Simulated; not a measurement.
H2GeO, SMILES `[OH][GeH]` (charge 0, multiplicity 3).

Z-matrix (Å, degrees):
```
Ge
O 1 1.8049
H 2 0.9646 1 112.22
H 1 1.5738 2 113.64 3 102.42
```
Charge 0, spin multiplicity 3.

Problem. A triplet with two electrons in two active orbitals is a single configuration, so each active orbital holds one electron and CASSCF equals ROHF. Give the CASSCF energy and the corrected energy for SC-NEVPT2@CASSCF(2e,2o)/cc-pVTZ // B3LYP-D3(BJ)/def2-TZVP run with an electronic-structure code, with no orbitals frozen.

Solution. 
| Item | Result |
|---|---|
| CASSCF energy | -2151.4099 Ha |
| corrected energy | -2151.8121 Ha |
